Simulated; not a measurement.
The numbers below are computed, except where a source is named.
Species: Pu58+. Configuration: [Ar] 3d10 4p6 4d2 (not the ground configuration). Code: a radial shooting solver on a logarithmic mesh with Libxc functionals. Model: scalar-relativistic Kohn-Sham, XLYP, spin-polarised, spherical densities, finite nucleus; open shells are filled with parallel spins first (spin-orbit coupling, left out, can overturn this in heavy ions); Fermi nuclear charge, rms radius 5.8948 fm.

Normalised radial functions P(r) = r R(r), r in bohr:

r            3p up   3d up    4d up
0.0007593   0.0150  0.0001   0.0000
0.0009653   0.0220  0.0001   0.0001
0.001227    0.0321  0.0002   0.0001
0.001547    0.0464  0.0004   0.0003
0.001967    0.0678  0.0007   0.0005
0.002501    0.0987  0.0013   0.0009
0.003154    0.1415  0.0024   0.0017
0.004009    0.2042  0.0046   0.0031
0.005097    0.2923  0.0086   0.0058
0.006428    0.4089  0.0157   0.0107
0.008171    0.5697  0.0291   0.0197
0.01039     0.7767  0.0533   0.0362
0.0131      1.0190  0.0946   0.0640
0.01665     1.2971  0.1681   0.1134
0.02117     1.5613  0.2914   0.1957
0.0267      1.7313  0.4812   0.3208
0.03394     1.7085  0.7764   0.5113
0.04315     1.3572  1.1895   0.7670
0.05441     0.6246  1.6890   1.0516
0.06917    -0.4950  2.2420   1.3068
0.08724    -1.6930  2.6808   1.3801
0.1109     -2.6366  2.8559   1.1004
0.141      -2.8837  2.6103   0.3513
0.1778     -2.3864  1.9982  -0.7045
0.226      -1.4583  1.2018  -1.7222
0.2873     -0.6301  0.5381  -2.1325
0.3624     -0.1879  0.1734  -1.7610
0.4606     -0.0322  0.0337  -0.9638
0.5856     -0.0029  0.0036  -0.3307
0.7385     -0.0001  0.0002  -0.0693
0.9388     0.0000  0.0000  -0.0069

3p up: eigenvalue -7929.8 eV, 1 radial node at r = 0.0627 bohr, <r> = 0.145 bohr, 90 % of the charge inside 0.217 bohr. 3d up: eigenvalue -7018.8 eV, 0 radial nodes, <r> = 0.132 bohr, 90 % of the charge inside 0.202 bohr. 4d up: eigenvalue -3541.1 eV, 1 radial node at r = 0.153 bohr, <r> = 0.292 bohr, 90 % of the charge inside 0.424 bohr.

Timing: the calculation behind this needed 0.19 s of wall time on one thread (processor not recorded).
